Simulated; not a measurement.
Exchange energies: the exact (Fock) value of the Kohn-Sham orbitals and density-functional approximations, as 100 (|E| - |E exact|)/|E exact|, negative where the magnitude is too small. Species: Ba [Xe] 6s2; Be [He] 2s2; K [Ar] 4s1; Bi [Hg] 6p3; Si2+ [Ne] 3s2. Calculated with a radial shooting solver on a logarithmic mesh with Libxc functionals: non-relativistic Kohn-Sham, PBE, spin-polarised, spherical densities, point nucleus. Every spin shell is full or empty, so the densities are truly spherical. Functionals are evaluated on that one density, not self-consistently.

| functional | Ba | Be | K | Bi | Si2+ |
|---|---|---|---|---|---|
| exact (hartree) | -189.055 | -2.65953 | -32.6482 | -366.134 | -19.7436 |
| LDA | -4.65 | -13.15 | -7.49 | -3.76 | -8.33 |
| PBEsol | -2.18 | -5.37 | -3.33 | -1.79 | -3.57 |
| PW91 | 0.00 | -0.63 | -0.11 | +0.03 | -0.05 |
| WC | -0.82 | -3.08 | -1.48 | -0.63 | -1.62 |
| AM05 | -4.35 | -10.31 | -6.63 | -3.57 | -7.21 |
| B86b | -0.01 | -0.10 | +0.07 | -0.02 | +0.19 |
| G96 | +0.36 | -0.18 | +0.09 | +0.45 | +0.13 |
| EV93 | -0.37 | +4.89 | +0.92 | -0.54 | +1.62 |
| APBE | +0.29 | +0.62 | +0.56 | +0.22 | +0.74 |
| TPSS | -0.33 | +0.50 | +0.16 | -0.45 | +0.33 |
| revTPSS | -0.94 | +0.31 | -0.54 | -0.92 | -0.32 |
| SCAN | +0.13 | -0.17 | +0.29 | +0.04 | +0.28 |
| Tao-Mo | -0.83 | +0.65 | -0.22 | -0.85 | +0.02 |
| TASK | -2.22 | -2.06 | -2.99 | -1.80 | -3.04 |

Time and hardware: 5 timed runs behind this needed 0.14 to 0.48 s of wall time each (median 0.23 s), on one thread (processor not recorded).
